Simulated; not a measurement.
Kinetic energies: the exact non-interacting value of the Kohn-Sham orbitals and orbital-free approximations, as 100 (|E| - |E exact|)/|E exact|, negative where the magnitude is too small. Species: Pb4+ [Xe] 4f14 5d10; I20+ [Ar] 3d10 4s2 4p3; Tl+ [Hg]; Be2+ [He]. Method: non-relativistic Kohn-Sham, exchange-only PBE, spin-polarised, spherical densities, point nucleus; computed with a radial shooting solver on a logarithmic mesh with Libxc functionals. Every spin shell is full or empty, so the densities are truly spherical. Functionals are evaluated on that one density, not self-consistently.

| functional | Pb4+ | I20+ | Tl+ | Be2+ |
|---|---|---|---|---|
| exact (hartree) | 19519.6 | 6748.95 | 18960.4 | 13.5740 |
| Thomas-Fermi | -4.58 | -5.31 | -4.60 | -9.49 |
| von Weizsacker | -64.88 | -57.94 | -64.75 | 0.00 |
| TF + vW | +30.54 | +36.75 | +30.66 | +90.51 |
| APBEK | +0.05 | +0.15 | +0.05 | +1.10 |
| revAPBEK | +0.18 | +0.34 | +0.18 | +1.98 |
| Thakkar | -0.78 | -0.53 | -0.78 | +1.46 |
| LKT | +15.77 | +19.55 | +15.84 | +61.06 |
| PG1 | +12.30 | +15.40 | +12.34 | +53.57 |
| DePristo-Kress | -0.19 | -0.06 | -0.20 | +1.61 |
| Ernzerhof | -0.47 | -0.34 | -0.47 | +5.23 |

Time and hardware: 4 timed runs behind this took 0.1 to 0.42 s of wall time each, on one thread (processor not recorded).
